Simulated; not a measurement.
Task: The uranium ion U+, configuration [Rn] 5f3 7s2 (the NIST ground configuration). Method: scalar-relativistic Kohn-Sham, r2SCAN, spin-polarised, spherical densities, finite nucleus; open shells are filled with parallel spins first (spin-orbit coupling, left out, can overturn this in heavy ions); meta-GGA in the generalised Kohn-Sham scheme; Fermi nuclear charge, rms radius 5.8571 fm; computed with a radial shooting solver on a logarithmic mesh with Libxc functionals. Some entries of the table are withheld. Estimate them.

orbital,occ.,eigenvalue (eV),<r> (bohr)
1s down,1,-116058.2,0.01366
1s up,1,-116058.2,0.01366
2s down,1,-21743.80,0.05732
2s up,1,-21743.79,0.05732
2p down,3,-18075.35,0.05340
2p up,3,-18075.34,0.05340
3s up,1,-5510.712,0.1478
3s down,1,-5510.340,0.1478
3p up,3,-4488.469,0.1520
3p down,3,-4488.084,0.1520
3d up,5,-3596.618,0.1384
3d down,5,-3596.330,0.1384
4s up,1,-1418.472,0.3201
4s down,1,-1418.287,0.3202
4p up,3,-1083.257,0.3445
4p down,3,-1083.130,0.3446
4d up,5,-743.2611,0.3578
4d down,5,-743.1099,0.3578
4f up,7,-383.5412,0.3548
4f down,7,-383.2259,0.3547
5s up,1,-322.3182,0.6698
5s down,1,-321.2107,0.6685
5p up,3,-219.2777,0.7531
5p down,3,-217.6801,0.7512
5d up,5,-109.2399,0.8851
5d down,5,-107.1327,0.8827
6s up,1,(1),1.472
6s down,1,(2),1.485
6p up,3,-31.9739,1.797
6p down,3,-30.5081,1.821
5f up,3,(3),1.439
7s up,1,-10.0921,3.693
7s down,1,-9.7319,3.797
5f down,0,(4),1.487

Result: 
(1) 6s up eigenvalue (eV): -57.2824
(2) 6s down eigenvalue (eV): -55.2906
(3) 5f up eigenvalue (eV): -11.3525
(4) 5f down eigenvalue (eV): -9.1381

Cost: the run behind this needed 0.29 s of wall time on one thread (processor not recorded).
